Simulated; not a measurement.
Basis-set extrapolation for `O=CO[SiH2][SiH2]O` (PBE0-D4/def2-TZVP geometry, frozen core). Multiplicity 1, RHF reference.

```
                      def2-TZVPP   def2-QZVPP
                 HF  -844.052674  -844.083343
    MP2 correlation    -1.100664    -1.187344
CCSD(T) correlation    -1.184522      not run
```

Energies in hartree. Use E(X) = E(∞) + A·exp(−7.88·√X) for Hartree–Fock and E(X) = E(∞) + B·X^(−2.97) for correlation, with X = 3 and 4, and add CCSD(T) minus MP2 of the smaller set to the MP2 limit.

Q: What is the CCSD(T) energy at the basis-set limit?

A: HF limit: -844.083343 + (-0.030669) × 0.13774 = -844.08757. MP2 limit: -1.187344 + (-0.086680) × 0.74074 = -1.25155. Higher-order term: -1.184522 − (-1.100664) = -0.08386. Total: -845.42298 hartree, 116.6 kcal/mol below CCSD(T)/def2-TZVPP.

Wall time of a run on this molecule: PBE0-D4/def2-TZVP relaxation, 20 s. It ran on one NVIDIA H100 GPU, with 2 threads of AMD EPYC 7R13. Shared host and GPU; development build.
